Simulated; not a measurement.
Reactions of AlH₆NSiTe, SMILES `[NH2][AlH][SiH2][TeH]`.

Computed with an electronic-structure code on PBE0-D4/def2-TZVP structures; ΔE is electronic, products minus reactants. CBS: MP2 limit from def2 TZ/QZ plus the TZ coupled-cluster correction, frozen cores. This one scheme is used for every species. DFT in def2-TZVPP. Elements past krypton have def2 core potentials. For Br, Ge, In, Te outer-core shells are correlated without core-valence functions, which leaves a few kJ/mol of doubt a bond. Scalar relativity is left out up to krypton. Each species was taken in one conformer, which may not be the lowest.

```
                                                                                           reaction  r2SCAN-D4 (eV)
                                     `[NH2][AlH][SiH2][TeH]` + H₂S → `S[SiH2][TeH]` + `[NH2][AlH2]`           -0.41
                              `[NH2][AlH][SiH2][TeH]` + `CNC` → `C[N](C)[AlH][NH2]` + `[SiH3][TeH]`           -0.66
                             `[NH2][AlH][SiH2][TeH]` + `BN=C` → `C=N[BH][AlH][NH2]` + `[SiH3][TeH]`            0.30
                      `[NH2][AlH][SiH2][TeH]` + `[F][GeH3]` → `[NH2][AlH][GeH2][F]` + `[SiH3][TeH]`           -0.11
                                      `[NH2][AlH][SiH2][TeH]` + BH₃ → `B[TeH]` + `[NH2][AlH][SiH3]`           -0.24
                                `[NH2][AlH][SiH2][TeH]` + `OCF` → `OC(F)[TeH]` + `[NH2][AlH][SiH3]`            1.12
                  `[NH2][AlH][SiH2][TeH]` + `[CH3][GeH3]` → `[CH3][GeH2][TeH]` + `[NH2][AlH][SiH3]`            0.00
       `[NH2][AlH][SiH2][TeH]` + `[AlH2][CH2][SiH3]` → `[SiH3][CH2][AlH][TeH]` + `[NH2][AlH][SiH3]`           -0.66
`[NH2][AlH][SiH2][TeH]` + `[CH3][In]([NH2])[Br]` → `[CH3][In]([NH2])[SiH2][TeH]` + `[NH2][AlH][Br]`           -0.45
                          `[NH2][AlH][SiH2][TeH]` + `CC(O)O` → `CC(O)(O)[TeH]` + `[NH2][AlH][SiH3]`            1.14
```

Task: Give the CCSD(T)/CBS values in the same order. (Estimate.)

Result: the program gave: -0.42, -0.68, 0.33, -0.11, -0.17, 1.18, -0.01, -0.66, -0.47, 1.20 eV.

Largest T1 diagnostic: 0.017, for `C=N[BH][AlH][NH2]`.

Wall times of runs on species here (3 to 14 atoms): PBE0-D4/def2-TZVPP single point (25 runs), 0.25 to 10 s each on 2 to 4 threads, plus one NVIDIA H100 GPU for one of the runs; PBE0-D4/def2-TZVP vibrational analysis (23 runs), 2.9 s to 3.1 min each on 2 to 4 threads, plus one NVIDIA H100 GPU for one of the runs. They ran on various AMD EPYC, Arm Neoverse and Intel Xeon processors (where recorded). Some hosts and some GPUs were shared with other jobs. The program was a development build.
